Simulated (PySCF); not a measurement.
Li(OH$_{2}$)$_{4}$ (H$_{8}$LiO$_{4}$), charge +1, triplet (an excited state, as the ground state is a closed-shell singlet), at a GFN2-xTB geometry of the parent state (such geometries of metal compounds can be far from the true shape).

Here is a job for PySCF.
```python
from pyscf import gto, scf, dft

mol = gto.M(
    atom='''
Li   -0.000000   -0.000000    0.000000
O     1.564741   -0.337639   -0.978859
H     1.817439    0.064813   -1.812666
H     2.295876   -0.912095   -0.741082
O     0.452575    0.320102    1.792566
H     1.152566    0.882117    2.132048
H     0.050019   -0.081047    2.565925
O    -0.874468    1.501844   -0.707354
H    -1.377065    1.561049   -1.522822
H    -0.943360    2.368963   -0.301872
O    -1.142848   -1.484307   -0.106352
H    -2.071378   -1.531070    0.131856
H    -0.924098   -2.352729   -0.451387
''',
    basis='3-21g',
    charge=1,
    spin=2,
    verbose=3,
)

mf = dft.ROKS(mol)
mf.xc = 'm062x'
mf.kernel()
mf.analyze()
```

Task: What is the computed total energy (M062X/3-21G (PySCF))?

Result: -310.9349 Eh

Task: What is the computed nuclear repulsion energy (M062X/3-21G)?

Result: 166.2839 Eh

Task: Give the number of basis functions at the level M062X/3-21G.

Result: 61

These values belong to the state on which the SCF converged, which isn't shown to be the lowest.
